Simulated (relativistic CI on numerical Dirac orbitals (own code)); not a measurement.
## Calculated levels, Fm²⁹⁺

Calculated at this level of theory: Dirac-Coulomb-Breit CI, separate exchange-only KLI orbitals for each configuration, a model potential for QED, unscaled Slater integrals (own radial code, finite nucleus).

Configuration list (outside the closed core [Kr] 4d10 4f14): 5s²5p⁶5d³, 5s²5p⁶5d²5f, 5s²5p⁵5d⁴, 5s²5p⁶5d²6s, 5s²5p⁶5d²5g, 5s5p⁶5d⁴, 5s²5p⁶5d²6p, 5s²5p⁶5d5f6s, 5s5p⁶5d³5f, 5s²5p⁶5d6s6p, 5s²5p⁶5d5f², 5s²5p⁶5f³, 5s²5p⁶5f²6s, 5s²5p⁶5f²5g, 5s²5p⁶5f²6p, 5s²5p⁶5d6s², 5s²5p⁶5f6s², 5s²5p⁶5g6s², 5s²5p⁶6s²6p, 5s²5p⁶5d5g², 5s²5p⁶5f5g², 5s²5p⁶5g²6s, 5s²5p⁶5g³, 5s²5p⁶5g²6p, 5p⁶5d⁵, 5p⁵5d⁶, 5s²5p⁶5d5f6p, 5s²5p⁶5f6s6p, 5s²5p⁶5f5g6p, 5s²5p⁶5f6p². Double excitations out of closed p, d and f shells are left out; levels of such configurations are missing from the list, as are those of other unlisted configurations, and high levels can miss mixing partners. These lack a partner that the ground configuration has and come out too high: 5s5p⁶5d³5f.

The lowest level is 5s²5p⁶5d³ ⁴F3/2, with 44 % of that term; Hund's rules for 5s²5p⁶5d³ give ⁴F with J = 3/2, in agreement.

```csv
No.,Configuration,Term,J,E (eV),%,Next component (%),Lifetime (s)
1,5s²5p⁶5d³,⁴F,3/2,0.000,44,39 ²D,
2,5s²5p⁶5d³,⁴F,5/2,16.856,82,16 ²D,1.70e-05
3,5s²5p⁶5d³,⁴P,3/2,18.324,38,32 ⁴F,2.16e-05
4,5s²5p⁶5d³,⁴P,1/2,19.750,58,42 ²P,5.66e-05
5,5s²5p⁶5d³,²G,7/2,19.810,49,32 ⁴F,3.65e-03
6,5s²5p⁶5d³,²H,9/2,20.014,46,42 ²G,3.34e+01
7,5s²5p⁶5d³,²D,5/2,25.850,44,33 ⁴P,1.61e-04
8,5s²5p⁶5d³,⁴F,7/2,36.168,66,31 ²G,9.39e-06
9,5s²5p⁶5d³,⁴F,9/2,37.637,50,41 ²H,1.61e-05
10,5s²5p⁶5d³,⁴P,3/2,38.426,40,37 ²D,8.09e-06
11,5s²5p⁶5d³,²P,1/2,39.217,58,42 ⁴P,1.23e-05
12,5s²5p⁶5d³,⁴P,5/2,39.625,41,35 ²D,1.51e-05
13,5s²5p⁶5d³,²H,11/2,40.426,100,,3.96e-05
14,5s²5p⁶5d³,²D,5/2,42.040,45,41 ²F,2.51e-05
15,5s²5p⁶5d³,²F,7/2,42.372,78,20 ²G,3.09e-05
16,5s²5p⁶5d³,²D,3/2,47.223,79,16 ²P,1.58e-05
17,5s²5p⁶5d³,²G,9/2,56.749,50,37 ⁴F,7.96e-06
18,5s²5p⁶5d³,²D,3/2,59.947,43,41 ²P,7.57e-06
19,5s²5p⁶5d³,²D,5/2,62.663,59,22 ²F,6.27e-06
20,5s²5p⁵5d⁴,⁴P°,3/2,124.776,21,19 ⁴D°,1.71e-10
21,5s²5p⁵5d⁴,⁶D°,5/2,138.988,29,24 ⁴D°,1.57e-10
22,5s²5p⁵5d⁴,⁴P°,1/2,141.804,28,23 ⁶D°,7.22e-11
23,5s²5p⁵5d⁴,⁴D°,7/2,141.831,23,20 ⁶D°,1.55e-10
24,5s²5p⁵5d⁴,⁴F°,9/2,142.235,30,20 ⁴G°,2.03e-10
25,5s²5p⁵5d⁴,²D°,3/2,142.496,26,23 ⁴F°,1.68e-10
26,5s²5p⁵5d⁴,⁴G°,11/2,144.341,33,26 ²H°,3.64e-10
27,5s²5p⁵5d⁴,²G°,7/2,144.518,23,20 ²F°,1.45e-10
28,5s²5p⁵5d⁴,⁴F°,5/2,146.129,26,20 ²F°,1.24e-10
29,5s²5p⁵5d⁴,⁴D°,3/2,146.746,23,19 ⁴P°,1.47e-10
30,5s²5p⁵5d⁴,⁴D°,5/2,148.122,25,19 ⁴F°,9.57e-11
```

Energies count from the lowest computed level; ° marks odd parity; lifetimes are radiative, by E1, M1, E2, M2, E3 decay to levels of this space only.

The mean weight of the leading LS term, summed over parents, in these 30 levels is 45 %, and that of the leading jj configuration (from the same eigenvectors) 96 %, so jj coupling describes them better and the LS labels are nominal.

At this charge energies of transitions that change n are usually good to better than 1 %, and those within a shell (Δn = 0) to a few per cent. Terms inside the open d or f shell come out 10 to 20 % too wide with unscaled integrals.

LS names give the leading component of a level, which can be under half, so a name can repeat, a term be missing and a line seem to break the LS rules.

The calculation behind this needed 3.8 s (wall time) on one thread of Intel Xeon Platinum 8375C (Ice Lake). The host was shared with other jobs, which can slow a run.
